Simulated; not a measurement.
Saddle point of C$_{2}$H$_{7}$BOS, closed shell (C₂H₇BOS ([CH3][O][B]([CH3])[SH]) → C₂H₅BO ([CH3][B]1[CH2][O]1) + H₂S; bonds formed: B1–C4, S2–H5; bonds broken: B1–S2, C4–H5), PBE0-D4/def2-TZVP structure:

B1  (-0.149, 0.008, -0.255)
S2  (1.817, -0.537, -0.859)
O3  (-0.520, 1.289, -0.637)
C4  (0.004, 1.290, 0.700)
H5  (1.211, 0.127, 0.391)
C6  (-0.985, -1.305, -0.099)
H7  (2.112, 0.677, -1.354)
H8  (-0.743, 1.401, 1.485)
H9  (0.868, 1.945, 0.821)
H10  (-1.235, -1.724, -1.078)
H11  (-0.457, -2.079, 0.464)
H12  (-1.923, -1.092, 0.423)
(Å)

Energies are electronic, without zero-point energy. Barriers and step energies count from the start structure reached by relaxing down the imaginary mode; all methods use the PBE0-D4 structures, on which another method's saddle can fall below an end. Basis: def2-TZVPP, with def2-QZVPP for the basis limit; cores frozen in the correlated methods. B3LYP uses VWN-RPA correlation. Extrapolation: Hartree–Fock as exp(−7.88 √X), correlation as X^−2.97.

```csv
method,barrier (kJ/mol),step energy (kJ/mol)
SPW92,243.3,224.5
PBE-D4,256.1,202.7
BLYP-D4,284.7,200.1
r2SCAN-D4,276.6,212.1
B97M-V,290.5,206.3
PBE0-D4,280.0,214.4
B3LYP-D4,302.7,209.8
r2SCAN0-D4,292.8,219.9
BHLYP-D4,333.8,223.6
CAM-B3LYP-D4,313.8,213.2
wB97X-V,?,211.0
wB97M-V,?,208.1
B2PLYP,305.4,208.3
PBE-QIDH,295.9,220.4
RPA on PBE,?,202.4
HF,390.1,221.7
MP2,291.0,212.7
CCSD,318.8,211.9
CCSD(T),303.3,210.5
```

(1) Fill in the withheld barriers. (Judge from chemistry; the value comes from the calculation.)

The T1 diagnostic stays at or below 0.014.

Answers

(1) By the calculation: wB97X-V 304.5; wB97M-V 299.4; RPA on PBE 298.5 kJ/mol. Each is the energy of the saddle less that of the start structure, by the same method.

For comparison, the barrier by CCSD(T) at an estimated basis limit (MP2 extrapolated from triple and quadruple zeta, plus CCSD(T) − MP2 in triple zeta) is 303.7 kJ/mol.

Labels in which every atom is bracketed show which atoms are joined, not bond orders.

For scale, one of the runs: CCSD(T)/def2-TZVPP, 264 basis functions, launched by `dft run in.yaml --threads 8 --pin off --events-out ev --progress --plain --max-ram 19148MiB`. The run took 92 s on 8 CPU threads of an Arm Neoverse V1 (shared host), with 6.6 GiB of host memory at its peak.
